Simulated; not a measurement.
Start from `N[SiH2]B(F)F` and change one atom or group to get `C[Se]B(F)F`.

PBE0-D4/def2-TZVP geometries, multiplicity 1. Each molecule was computed in one conformer, which needn't be the lowest.

Scalar relativity is left out up to krypton.

```tsv
property	`N[SiH2]B(F)F`
LUMO energy (B3LYP/def2-TZVPP) / eV	-1.12
LUMO energy (PBE0/def2-TZVPP) / eV	-0.89
HOMO energy (PBE0/def2-TZVPP) / eV	-7.40
HOMO–LUMO gap (PBE/def2-TZVPP) / eV	4.16
ideal-gas entropy at 298 K and 1 bar (rigid rotor, harmonic PBE0-D4/def2-TZVP) / J/(mol·K)	356
size of the dipole moment (B3LYP/def2-TZVPP) / D	1.62
```

Question: What does the change do to each property? (Best estimate.)

Answer: Computed: 
```
                                                                                  property  `C[Se]B(F)F`  shift
                                                       LUMO energy (B3LYP/def2-TZVPP) / eV         -0.27   0.85
                                                        LUMO energy (PBE0/def2-TZVPP) / eV          0.00   0.89
                                                        HOMO energy (PBE0/def2-TZVPP) / eV         -7.29   0.11
                                                       HOMO–LUMO gap (PBE/def2-TZVPP) / eV          5.23   1.07
ideal-gas entropy at 298 K and 1 bar (rigid rotor, harmonic PBE0-D4/def2-TZVP) / J/(mol·K)           346    -10
                                          size of the dipole moment (B3LYP/def2-TZVPP) / D          2.03   0.41
```

With PBE0 the HOMO rises by 0.11 eV and the LUMO rises by 0.89 eV, so the gap widens by about 0.78 eV. PBE moves the HOMO by -0.14 eV and ωB97M-V by 0.26 eV. The zero-point energy changes by -12.3 kJ/mol with -3 modes. Dipoles are sizes alone; their direction can turn. Modes under 60 cm⁻¹, often nearly free rotors, make the harmonic entropy too high.

B3LYP here is the variant with VWN-RPA as its local correlation; programs differ in this.

Spin–orbit coupling is left out; it splits and shifts lone-pair levels of the heavy atoms by tenths of an eV.

Positive LUMOs are unbound, so they and the gaps depend on the basis.

Wall times of runs on species here (8 to 9 atoms): PBE0-D4/def2-TZVPP single point (2 runs), 1.2 to 2.3 s each; B97M-V/def2-TZVPP single point (2 runs), 3.4 to 7.5 s each; wB97M-V/def2-TZVPP single point (2 runs), 4.5 to 9 s each; PBE0-D4/def2-TZVP relaxation (2 runs), 22 to 24 s each; PBE0-D4/def2-TZVP vibrational analysis (2 runs), 52 s to 1.8 min each. They ran on 2 to 4 threads of AMD EPYC 9R45 or Arm Neoverse V1. The hosts were shared with other jobs. The program was a development build.
